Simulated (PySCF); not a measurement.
## Frontier levels across methods

C₄H₁₁GaO.
SMILES with atom numbers: `[CH3:1][C:2]([CH3:3])([CH3:4])[O:5][GaH2:6]` (hydrogens: H7, H8, H9 on C1; H10, H11, H12 on C3; H13, H14, H15 on C4; H16, H17 on Ga6)

Geometry (PBE0-D3(BJ)/def2-SVP, Å), atoms numbered from 1 in this order:
```
atom  x, y, z in Å
C1    -1.0146    0.3879   -1.1696
C2    -0.3166    0.0659    0.1506
C3    -1.2655    0.3087    1.3232
C4     0.1584   -1.3841    0.1535
O5     0.7534    0.9794    0.2861
Ga6    2.5153    0.8025    0.4874
H7    -1.9014   -0.2462   -1.3224
H8    -0.3244    0.2299   -2.0124
H9    -1.3286    1.4418   -1.1789
H10   -2.1599   -0.3296    1.2569
H11   -0.7556    0.0948    2.2752
H12   -1.5833    1.3614    1.3358
H13   -0.6925   -2.0737    0.0474
H14    0.8535   -1.5753   -0.6795
H15    0.6762   -1.6298    1.0942
H16    3.2093    2.1952    0.5842
H17    3.1677   -0.6178    0.5511
```

Basis pcSseg-1 throughout (PySCF), one geometry. One conformer (not necessarily the lowest) at the PBE0-D3(BJ)/def2-SVP geometry, without solvent, vibrations or thermal averaging. The calculation is non-relativistic, for gallium too.

Task: How do the orbital energies, the gap and the dipole change with the method?

Result: 
```json
{"method": "BLYP", "kind": "GGA", "HOMO (eV)": "-6.25", "LUMO (eV)": "-1.83", "gap (eV)": "4.42", "μ (D)": "1.10", "SCF cycles": "14"}
{"method": "OPBE", "kind": "GGA", "HOMO (eV)": "-6.27", "LUMO (eV)": "-1.51", "gap (eV)": "4.76", "μ (D)": "1.08", "SCF cycles": "14"}
{"method": "PBE", "kind": "GGA", "HOMO (eV)": "-6.36", "LUMO (eV)": "-1.89", "gap (eV)": "4.47", "μ (D)": "1.09", "SCF cycles": "14"}
{"method": "B97-D", "kind": "GGA", "HOMO (eV)": "-6.37", "LUMO (eV)": "-1.78", "gap (eV)": "4.59", "μ (D)": "1.10", "SCF cycles": "14"}
{"method": "KT3", "kind": "GGA", "HOMO (eV)": "-6.46", "LUMO (eV)": "-1.82", "gap (eV)": "4.64", "μ (D)": "1.04", "SCF cycles": "14"}
{"method": "BP86", "kind": "GGA", "HOMO (eV)": "-6.48", "LUMO (eV)": "-1.97", "gap (eV)": "4.51", "μ (D)": "1.11", "SCF cycles": "14"}
{"method": "KT2", "kind": "GGA", "HOMO (eV)": "-6.50", "LUMO (eV)": "-1.99", "gap (eV)": "4.50", "μ (D)": "1.05", "SCF cycles": "14"}
{"method": "LDA", "kind": "LDA", "HOMO (eV)": "-6.51", "LUMO (eV)": "-2.15", "gap (eV)": "4.36", "μ (D)": "1.14", "SCF cycles": "14"}
{"method": "B97-2", "kind": "global hybrid", "HOMO (eV)": "-7.50", "LUMO (eV)": "-1.10", "gap (eV)": "6.40", "μ (D)": "1.12", "SCF cycles": "12"}
{"method": "B3LYP", "kind": "global hybrid", "HOMO (eV)": "-7.55", "LUMO (eV)": "-1.39", "gap (eV)": "6.16", "μ (D)": "1.12", "SCF cycles": "13"}
{"method": "PBE0", "kind": "global hybrid", "HOMO (eV)": "-7.78", "LUMO (eV)": "-1.12", "gap (eV)": "6.66", "μ (D)": "1.12", "SCF cycles": "13"}
{"method": "mPW1PW91", "kind": "global hybrid", "HOMO (eV)": "-7.81", "LUMO (eV)": "-1.09", "gap (eV)": "6.71", "μ (D)": "1.13", "SCF cycles": "13"}
{"method": "BHandHLYP", "kind": "global hybrid", "HOMO (eV)": "-9.13", "LUMO (eV)": "-0.40", "gap (eV)": "8.72", "μ (D)": "1.18", "SCF cycles": "12"}
{"method": "CAM-B3LYP", "kind": "range-separated hybrid", "HOMO (eV)": "-9.17", "LUMO (eV)": "-0.22", "gap (eV)": "8.94", "μ (D)": "1.16", "SCF cycles": "11"}
{"method": "wB97X-D", "kind": "range-separated hybrid", "HOMO (eV)": "-9.66", "LUMO (eV)": "0.53", "gap (eV)": "10.19", "μ (D)": "1.14", "SCF cycles": "13"}
{"method": "LC-wPBE", "kind": "range-separated hybrid", "HOMO (eV)": "-10.48", "LUMO (eV)": "0.99", "gap (eV)": "11.46", "μ (D)": "1.18", "SCF cycles": "12"}
{"method": "HF", "kind": "Hartree–Fock", "HOMO (eV)": "-11.26", "LUMO (eV)": "1.65", "gap (eV)": "12.91", "μ (D)": "1.28", "SCF cycles": "10"}
```

The HOMO spans 5.01 eV, from BLYP down to HF, and the gap runs from 4.36 eV (LDA) to 12.91 eV (HF). Over the methods BLYP (0 %), OPBE (0 %), PBE (0 %), B97-D (0 %), KT3 (0 %), BP86 (0 %), KT2 (0 %), LDA (0 %), B97-2 (21 %), B3LYP (20 %), PBE0 (25 %), mPW1PW91 (25 %), BHandHLYP (50 %), HF (100 %), a straight line through the gap against the share of exact exchange rises by 0.84 eV for each 10 % (correlation coefficient 0.999). The dipole ranges from 1.04 D (KT3) to 1.28 D (HF). This basis has no diffuse functions.

The vertical ΔSCF ionisation energy at CAM-B3LYP/def2-SVPD is 9.83 eV; −ε(HOMO) comes closest to it with wB97X-D (9.66 eV).

Run times: 15 timed runs behind this (inputs of 17 atoms) needed 12 s to 6.5 min of wall time each (median 36 s), on one thread (processor not recorded). Among them: HF/pcSseg-1 NMR shielding, 12 s; mPW1PW91/pcSseg-1 NMR shielding, 25 s; wB97X-D/pcSseg-1 NMR shielding, 35 s; PBE/pcSseg-1 NMR shielding, 36 s; OPBE/pcSseg-1 NMR shielding, 38 s; TDDFT CAM-B3LYP/def2-SVPD, 6.5 min. The times give a sense of scale, and aren't a controlled comparison.
